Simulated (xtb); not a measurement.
C₄H₁₆Al₂N₂, singlet, geometry from GFN2-xTB (such geometries of metal compounds can be far from the true shape); xtb with GFN2-xTB with ALPB(acetone).

xtb was given this input:
```
$ xtb mol.xyz --gfn 2 --alpb acetone --json

# file mol.xyz
24

Al     1.41999425    -0.02261340    -0.00045873
Al    -1.41999376     0.02261442     0.00124696
N      0.02183753     1.37092001     0.00856248
H      0.03125546     1.99269043    -0.79727496
H      0.03199127     1.97767975     0.82587488
C      2.29981865    -0.03430635     1.78384906
H      2.93402873    -0.91561744     1.92127778
H      1.60313821    -0.02211417     2.62896166
H      2.96177468     0.82671796     1.91901442
C      2.27213763    -0.03851841    -1.79793000
H      2.90380829    -0.92021690    -1.94420669
H      2.93155613     0.82223706    -1.94647020
H      1.56088360    -0.02827392    -2.63079715
N     -0.02182468    -1.37089334     0.01212420
H     -0.03224267    -1.99473936    -0.79209514
H     -0.03096214    -1.97554378     0.83101026
C     -2.29760094     0.03890920     1.78661025
H     -2.95938717    -0.82176269     1.92481735
H     -2.93164122     0.92057270     1.92255399
H     -1.59987118     0.02889489     2.63088537
C     -2.27436942     0.03388634    -1.79519938
H     -2.93397056    -0.82724819    -1.94070053
H     -1.56415056     0.02149337    -2.62892027
H     -2.90622272     0.91520577    -1.94296405
```

### Question
Write the output that xtb gives for this input, abridged.

### Answer

```
   ID    Z sym.   atoms
    1   13 Al     1, 2
    2    7 N      3, 14
    3    1 H      4, 5, 7-9, 11-13, 15, 16, 18-20, 22-24
    4    6 C      6, 10, 17, 21

           -------------------------------------------------
          |                Calculation Setup                |
           -------------------------------------------------

           -------------------------------------------------
          |                 G F N 2 - x T B                 |
           -------------------------------------------------

      * Solvation model:               ALPB
        Solvent                        acetone
        Parameter file                 internal GFN2-xTB/ALPB
        Dielectric constant                2.0700E+01
        Reference state                gsolv [1 M gas/solution]
        Free energy shift                  5.9241E-03 Eh       3.7175E+00 kcal/mol
        Temperature                        2.9815E+02 K
        Density                            7.9000E-01 kg/L
        Solvent mass                       5.8080E+01 g/mol
        Interaction kernel             P16
        Born radius scaling (c1)           1.8274E+00
        Born radii integrator          GBOBC
        Born offset                        0.0000E+00 a0       0.0000E+00 AA
        H-bond correction              true
        Ion screening                  false
        Surface tension                    1.0000E-05 Eh       1.5569E+01 dyn/cm
        Grid points                               230 per atom

          ...................................................
          :                      SETUP                      :
          :.................................................:
          :  # basis functions                  60          :
          :  # atomic orbitals                  58          :
          :  # shells                           34          :
          :  # electrons                        48          :
          :  max. iterations                   250          :
          :  Hamiltonian                  GFN2-xTB          :
          :  restarted?                      false          :
          :  GBSA solvation                   true          :
          :  PC potential                    false          :
          :  electronic temp.          300.0000000     K    :
          :  accuracy                    1.0000000          :
          :  -> integral cutoff          0.2500000E+02      :
[...]
         :: total energy             -24.760311065377 Eh    ::
[...]
                            14 N    0.694     1 Al   0.106
     3   7 N    3.356 --     4 H    0.901     5 H    0.901     2 Al   0.694
                             1 Al   0.694
     4   1 H    0.959 --     3 N    0.901
     5   1 H    0.959 --     3 N    0.901
     6   6 C    3.883 --     1 Al   0.954     7 H    0.939     9 H    0.939
                             8 H    0.932
     7   1 H    1.000 --     6 C    0.939
     8   1 H    0.998 --     6 C    0.932
     9   1 H    1.000 --     6 C    0.939
    10   6 C    3.884 --     1 Al   0.955    11 H    0.939    12 H    0.939
                            13 H    0.932
    11   1 H    1.000 --    10 C    0.939
    12   1 H    1.000 --    10 C    0.939
    13   1 H    0.998 --    10 C    0.932
    14   7 N    3.356 --    15 H    0.901    16 H    0.901     1 Al   0.694
                             2 Al   0.694
    15   1 H    0.959 --    14 N    0.901
    16   1 H    0.959 --    14 N    0.901
    17   6 C    3.883 --     2 Al   0.954    19 H    0.939    18 H    0.939
                            20 H    0.932
    18   1 H    1.000 --    17 C    0.939
    19   1 H    1.000 --    17 C    0.939
    20   1 H    0.998 --    17 C    0.932
    21   6 C    3.884 --     2 Al   0.955    24 H    0.939    22 H    0.939
                            23 H    0.932
    22   1 H    1.000 --    21 C    0.939
    23   1 H    0.998 --    21 C    0.932
    24   1 H    1.000 --    21 C    0.939
 ---------------------------------------------------------------------------

Topologies differ in total number of bonds
Writing topology from bond orders to xtbtopo.mol

molecular dipole:
                 x           y           z       tot (Debye)
 q only:        0.000       0.000       0.012
   full:        0.000       0.000       0.014       0.036
molecular quadrupole (traceless):
                xx          xy          yy          xz          yz          zz
 q only:       -9.266       0.334      11.683       0.004      -0.018      -2.417
  q+dip:      -11.397       0.331       9.390       0.008      -0.010       2.007
   full:       -8.803       0.334      12.176       0.003      -0.020      -3.373

           -------------------------------------------------
          | TOTAL ENERGY              -24.760311065377 Eh   |
          | GRADIENT NORM               0.006660093017 Eh/α |
          | HOMO-LUMO GAP               6.299843471852 eV   |
           -------------------------------------------------

normal termination of xtb
```
